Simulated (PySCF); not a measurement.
Proton-shift isomers of Oc1ccncc1. All species are isolated molecules in the gas phase. One relaxed conformer stands for each flexible species; it need not be the lowest. Strings in code marks are SMILES.

The HOMO from two functionals at the same geometries (B3LYP-D3(BJ)/def2-SVP), both in PySCF: PBE-D3(BJ)/def2-TZVP and TPSSh-D3(BJ)/def2-TZVP. 

```csv
species,TPSSh-D3(BJ)/def2-TZVP (eV)
`Oc1ccncc1` (H–O–C–C torsion 0°),-6.58
`O=C1C=CN=CC1`,-6.54
`O=c1cc[nH]cc1`,-5.66
```

What does PBE-D3(BJ)/def2-TZVP give for each?


- `Oc1ccncc1` (H–O–C–C torsion 0°): -5.84
- `O=C1C=CN=CC1`: -5.81
- `O=c1cc[nH]cc1`: -4.93
Over these rows, drawn at random from the members with no instability flagged (it was tested for open shells, ions and some series alone), PBE minus TPSSh-D3(BJ): mean +0.73 eV, from +0.72 eV to +0.74 eV.
